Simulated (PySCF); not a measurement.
Geometry:
```tsv
atom	x (Å)	y (Å)	z (Å)
Zr1	-1.760	-0.034	-1.582
N2	-1.455	0.059	0.840
C3	-1.398	1.239	1.470
C4	-1.336	1.338	2.855
C5	-1.334	0.169	3.611
C6	-1.391	-1.057	2.952
C7	-1.450	-1.068	1.563
H8	-1.405	2.117	0.820
H9	-1.293	2.321	3.327
H10	-1.289	0.212	4.702
H11	-1.394	-1.999	3.502
H12	-1.496	-1.994	0.985
F13	-1.612	-0.106	-3.497
N14	0.682	-0.075	-1.531
C15	1.337	-1.243	-1.533
C16	2.723	-1.315	-1.609
C17	3.453	-0.132	-1.683
C18	2.768	1.081	-1.678
C19	1.379	1.065	-1.603
H20	0.707	-2.133	-1.471
H21	3.216	-2.289	-1.612
H22	4.544	-0.154	-1.746
H23	3.297	2.033	-1.736
H24	0.782	1.980	-1.596
F25	-3.650	-0.009	-1.238
F26	-1.362	1.875	-1.318
F27	-1.417	-1.927	-1.172
```

Method: GIAO KT2/pcSseg-1 (def2-TZVP on Zr) shieldings, PBE0-D3(BJ)/def2-SVP geometry, in PySCF (scalar relativity only through the core potential, equivalent nuclei averaged, no solvent, a single conformation).

Chemical shifts δ = σref − σ; ¹³C, ¹H vs TMS; NH3 for ¹⁵N; ¹⁹F vs CFCl3, all at this level.

| atoms | nucleus | count | δ (ppm) |
| --- | --- | --- | --- |
| F13/F25 | ¹⁹F | 2 | 148.6 |
| N2/N14 | ¹⁵N | 2 | ? |
| C5/C17 | ¹³C | 2 | 132.4 |
| H8/H12/H20/H24 | ¹H | 4 | 9.27 |
| C4/C6/C16/C18 | ¹³C | 4 | ? |
| H9/H11/H21/H23 | ¹H | 4 | 7.08 |
| H10/H22 | ¹H | 2 | 7.44 |
| C3/C7/C15/C19 | ¹³C | 4 | 145.0 |
| F26/F27 | ¹⁹F | 2 | ? |

Task: Complete the table.

Result: 
- C4/C6/C16/C18: 119.9 ppm, carbon bonded to 2 C, H
- N2/N14: 293.6 ppm, nitrogen bonded to 2 C, Zr
- F26/F27: 69.4 ppm, fluorine bonded to Zr

Zr is described by an effective core potential, so it has no shielding of its own here; spin–orbit effects on the atoms bonded to it, which can be large, are absent, and the values of these neighbours are rough. Shifts are as computed, not scaled to solution data. Of 1328 compounds with measured shifts, 309 miss one by over three times the rms of a fit or turn the order of signals round; such compounds aren't used in these exercises. Signals without a measured value on file couldn't be tested in this way. Unscaled 19F shifts against computed CFCl3 carry errors that often reach 10 to 50 ppm. Experimental scales use liquid or dissolved standards, which lie at an offset from isolated NH3 (liquid NH3: subtract about 20 ppm). Unscaled 15N shifts of sp2 nitrogen often come out too high even then, by a few to some tens of ppm.

Timing: the KT2/pcSseg-1 Zr:def2-TZVP NMR shielding run behind this (27 atoms in its input) needed 77 s of wall time on 2 threads of AMD EPYC 9R45, with a peak memory of 3.1 GiB. The host was shared with other jobs.
